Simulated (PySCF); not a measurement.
## `C[Si@H](N)[C@H]1CCO1`, C4H11NOSi

Molfile (atoms numbered from 1):
```
C4H11NOSi
     RDKit          3D

 18 18  0  0  0  0  0  0  0  0999 V2000
   -2.3491    0.8281    0.1271 C   0  0  0  0  0  0  0  0  0  0  0  0
   -1.0511   -0.3757   -0.5546 Si  0  0  2  0  0  4  0  0  0  0  0  0
   -0.8477   -1.6213    0.6202 N   0  0  0  0  0  0  0  0  0  0  0  0
    0.6696    0.4369   -0.6660 C   0  0  1  0  0  0  0  0  0  0  0  0
    1.3697    0.8350    0.6399 C   0  0  0  0  0  0  0  0  0  0  0  0
    2.3815   -0.2469    0.2704 C   0  0  0  0  0  0  0  0  0  0  0  0
    1.6750   -0.5788   -0.9211 O   0  0  0  0  0  0  0  0  0  0  0  0
   -3.3199    0.3472    0.1809 H   0  0  0  0  0  0  0  0  0  0  0  0
   -2.0974    1.1740    1.1248 H   0  0  0  0  0  0  0  0  0  0  0  0
   -2.4527    1.7009   -0.5091 H   0  0  0  0  0  0  0  0  0  0  0  0
   -1.4188   -0.8089   -1.9143 H   0  0  0  0  0  0  0  0  0  0  0  0
   -1.6474   -2.1597    0.9136 H   0  0  0  0  0  0  0  0  0  0  0  0
   -0.0474   -2.2256    0.5120 H   0  0  0  0  0  0  0  0  0  0  0  0
    0.7314    1.2095   -1.4387 H   0  0  0  0  0  0  0  0  0  0  0  0
    1.7623    1.8487    0.6712 H   0  0  0  0  0  0  0  0  0  0  0  0
    0.7988    0.6328    1.5422 H   0  0  0  0  0  0  0  0  0  0  0  0
    3.3951    0.1061    0.0508 H   0  0  0  0  0  0  0  0  0  0  0  0
    2.4390   -1.0960    0.9591 H   0  0  0  0  0  0  0  0  0  0  0  0
  1  2  1  0
  2  3  1  0
  2  4  1  0
  4  5  1  0
  5  6  1  0
  6  7  1  0
  7  4  1  0
  1  8  1  0
  1  9  1  0
  1 10  1  0
  2 11  1  6
  3 12  1  0
  3 13  1  0
  4 14  1  6
  5 15  1  0
  5 16  1  0
  6 17  1  0
  6 18  1  0
M  END
```

Method: TDDFT wB97X-D/def2-SVPD circular dichroism and optical rotation, one conformer, gas phase in PySCF. Geometry: GFN2-xTB.

The molecule is flexible and this is one conformer; a measurement averages over conformers. States above about 8.6 eV (minus the energy of the highest occupied orbital) lie near or above the ionisation threshold and depend on the basis.

Task: Draw the ECD and absorption spectra from the lowest 16 states, each a Gaussian of half-width 0.25 eV at 1/e height.

Result: 
```tsv
E (eV)	λ (nm)	Δε (L mol⁻¹ cm⁻¹)	ε (L mol⁻¹ cm⁻¹)
5.90	210	+0.09	3.55
6.05	205	+0.66	27.5
6.20	200	+2.53	106
6.35	195	+5.11	234
6.50	191	+7.14	430
6.65	187	+9.30	857
6.80	182	+7.25	1480
6.95	178	-3.03	2040
7.10	175	-13.78	2150
7.25	171	-16.09	1990
7.40	168	-4.65	2600
7.55	164	+13.07	3860
7.70	161	+17.13	3830
7.85	158	+3.90	2980
8.00	155	-12.63	3990
8.15	152	-19.97	6310
8.30	149	-3.09	7010
8.45	147	+35.21	7060
8.60	144	+54.10	8250
```
Δε uses R in velocity form, ε uses f in length form. Only the states computed contribute, so the short-wavelength end is incomplete.

Run time: the PySCF run behind this (18 atoms in its input) needed 1.9 min (wall time) on one thread of Arm Neoverse V1, with a peak memory of 1.1 GiB. The host was shared with other jobs.
